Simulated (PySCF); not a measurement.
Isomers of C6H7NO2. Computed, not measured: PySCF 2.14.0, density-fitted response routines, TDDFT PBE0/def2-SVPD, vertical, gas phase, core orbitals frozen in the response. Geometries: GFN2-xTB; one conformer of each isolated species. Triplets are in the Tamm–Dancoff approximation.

A. `C=C1C[C@@]1(C=O)C(N)=O`
B. `CNc1ccoc(=O)c1`
C. `c1(cc(O)ccn1)OC`
D. `COc1cccc[n+]1[O-]`

Lowest singlet levels (six at most, fewer where fewer were computed) with oscillator strengths:

1. 5.34 eV (f 0.031); 5.55 eV (f 0.002); 5.97 eV (f 0.031); 6.06 eV (f 0.001); 6.29 eV (f 0.001); 6.57 eV (f 0.000); T1 4.11 eV
2. 4.21 eV (f 0.053); 4.41 eV (f 0.000); 4.76 eV (f 0.092); 5.32 eV (f 0.000); 5.70 eV (f 0.241); 5.82 eV (f 0.002); T1 2.75 eV
3. 4.66 eV (f 0.073); 5.21 eV (f 0.000); 5.53 eV (f 0.043); 5.63 eV (f 0.000); 6.09 eV (f 0.000); 6.27 eV (f 0.645); T1 3.29 eV
4. 4.45 eV (f 0.002); 5.20 eV (f 0.011); 5.47 eV (f 0.002); 5.68 eV (f 0.005); 6.06 eV (f 0.024); 6.30 eV (f 0.019); T1 3.88 eV

Task: Match each spectrum to its molecule.

Result: 1 = C, 2 = D, 3 = B, 4 = A.
- A: S1 at 4.45 eV, HOMO-2→LUMO (42%), HOMO→LUMO (41%); Löwdin shares by element: HOMO oxygen 50% or more, carbon 24% or more (atoms not listed hold the other 27%); LUMO carbon 50% or more, oxygen 27% or more (atoms not listed hold the other 23%); HOMO -7.54 and LUMO -1.40 eV.
- B: S1 at 4.66 eV, HOMO→LUMO (98%); Löwdin shares by element: HOMO carbon 40% or more, oxygen 20% or more, nitrogen 12% (atoms not listed hold the other 28%); LUMO carbon 52% or more, oxygen 12% or more (atoms not listed hold the other 36%); HOMO -6.44 and LUMO -1.02 eV; point group Cs, 3 of its 6 listed states under f = 0.0005.
- C: S1 at 5.34 eV, HOMO→LUMO (71%), HOMO-1→LUMO+1 (14%); Löwdin shares by element: HOMO carbon 46% or more, oxygen 21% or more (atoms not listed hold the other 32%); LUMO carbon 57% or more, nitrogen 13% (atoms not listed hold the other 30%); HOMO -6.86 and LUMO -0.46 eV; point group Cs, 1 of its 6 listed states under f = 0.0005.
- D: S1 at 4.21 eV, HOMO→LUMO (57%), HOMO→LUMO+1 (31%); Löwdin shares by element: HOMO oxygen 54%, nitrogen 13%, carbon 9% or more (atoms not listed hold the other 24%); LUMO carbon 49% or more, nitrogen 19% (atoms not listed hold the other 32%); HOMO -6.13 and LUMO -1.15 eV; point group Cs, 2 of its 6 listed states under f = 0.0005.

Timing: 4 timed runs behind this (TDDFT PBE0/def2-SVPD; inputs of 16 atoms) needed 37 to 89 s of wall time each, on one thread of various Arm Neoverse and Intel Xeon processors. The hosts were shared with other jobs, which can slow a run.
